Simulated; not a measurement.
Reactions of C3H5BF2, SMILES `FB(F)C1CC1`.

Gas-phase electronic energies from the program, PBE0-D4/def2-TZVP geometries. CCSD(T)/CBS adds triple-zeta CCSD(T) − MP2 to the extrapolated MP2 energy (def2 sets, frozen cores). This one scheme is used for every species. For Se outer-core shells are correlated without core-valence functions, which leaves a few kJ/mol of doubt a bond. Scalar relativity is left out up to krypton. Each species was taken in one conformer, which may not be the lowest.

(1) Order these by ΔE at CCSD(T)/CBS, lowest first. (Estimate.)
A. `FB(F)C1CC1` + `CCO` → `CCOB(F)F` + `C1CC1`
B. `FB(F)C1CC1` + `CC(Cl)CF` → `CC(Cl)B(F)F` + `FCC1CC1`
C. `FB(F)C1CC1` + NH₃ → `NB(F)F` + `C1CC1`
D. `FB(F)C1CC1` + H₂Se → `FB(F)[SeH]` + `C1CC1`
E. `FB(F)C1CC1` + `[CH3][AlH][Cl]` → `FB(F)Cl` + `[CH3][AlH][CH]1CC1`
F. `FB(F)C1CC1` + `F[CH2][AlH2]` → `F[B](F)[AlH2]` + `FCC1CC1`
G. `FB(F)C1CC1` + `C[NH][Al]([F])[F]` → `CNB(F)F` + `[F][Al]([F])[CH]1CC1`
H. `FB(F)C1CC1` + `[NH2][AlH][BH]F` → `FBB(F)F` + `[NH2][AlH][CH]1CC1`

Largest T1 diagnostic: 0.014, for `FBB(F)F`.

Answers

(1) A (-24.9 kcal/mol), C (-19.4 kcal/mol), D (-5.6 kcal/mol), G (-2.8 kcal/mol), H (+4.6 kcal/mol), B (+7.4 kcal/mol), F (+12.1 kcal/mol), E (+30.0 kcal/mol).

Wall times of runs on species here (3 to 14 atoms): PBE0-D4/def2-TZVP relaxation (22 runs), 2.4 to 80 s each; PBE0-D4/def2-TZVP vibrational analysis (19 runs), 4.5 s to 4.2 min each. They ran on 2 to 4 threads of various AMD EPYC and Arm Neoverse processors (where recorded). Some hosts were shared, and the program was a development build.
